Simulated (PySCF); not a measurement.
These compounds are isomers of formula C6H5Cl.

A. `ClC1=C[C@@H]2C=C[C@H]12`
B. SMILES ClC=C1C=CC=C1
C. chlorobenzene (SMILES Clc1ccccc1)

Spectrum 1. $^{1}$H NMR (400 MHz, computed): δ 6.92 (s, 1H), 6.82 (m, 1H), 6.75 (m, 1H), 6.61 (m, 1H), 6.18 (d, 1H). $^{13}$C{$^{1}$H} NMR (computed): δ 154.8 (C), 144.0 (CH), 141.4 (CH), 139.5 (CH), 128.8 (CH), 125.5 (CH).

Spectrum 2. $^{1}$H NMR (400 MHz, computed): δ 7.02 (m, 1H), 6.88 (m, 1H), 6.47 (d, 1H), 3.95 (m, 1H), 3.90 (m, 1H). $^{13}$C{$^{1}$H} NMR (computed): δ 158.1 (C), 153.6 (CH), 153.2 (CH), 145.5 (CH), 59.7 (CH), 47.6 (CH).

Spectrum 3. $^{1}$H NMR (400 MHz, computed): δ 7.62 (m, 2H), 7.60 (m, 2H), 7.47 (m, 1H). $^{13}$C{$^{1}$H} NMR (computed): δ 146.2 (C), 135.2 (CH), 134.9 (CH), 131.6 (CH).

[PySCF 2.14.0 with density-fitted response routines: NMR shieldings at PBE0/pcSseg-1/GIAO; coordinates at the GFN2-xTB level; gas phase; non-relativistic; rapidly exchanging positions averaged; one computed conformer]

δ = σ(ref) − σ, references computed at the same level: TMS for $^{1}$H (31.72 ppm), $^{13}$C (186.93 ppm). Where no couplings were computed, multiplicities follow the n + 1 count of equivalent neighbours, and m marks all less simple cases (inequivalent or close neighbours, rings, F or P nearby). Shifts are as computed. Against solution values, carbons near 30 ppm lie about +3 ppm off and those near 130 ppm about +5 ppm; carbons on Cl a further +6 ppm. Of 1211 compounds with measured shifts, 218 miss one by over three times the rms of a fit or turn the order of signals round; such compounds aren't used in these exercises. Carbons bonded to Cl come out too deshielded.

**Question.** Match each spectrum to its structure.

**Answer.** 1–B, 2–A, 3–C.

- Spectrum 1 (B): 6 $^{13}$C signals; δC 154.8 is a fully substituted alkene carbon; δC 144.0 is an alkene CH.
- Spectrum 2 (A): 6 $^{13}$C signals; δC 158.1 is a fully substituted alkene carbon; δC 153.6 is an alkene CH.
- Spectrum 3 (C): 4 $^{13}$C signals; δC 135.2 is an aromatic CH; δC 134.9 is an aromatic CH.

Time and hardware: 3 timed runs behind this (PBE0/pcSseg-1 NMR shielding; inputs of 12 atoms) needed 12 to 39 s of wall time each, on one thread of Arm Neoverse V1 (where recorded). Some hosts were shared with other jobs.
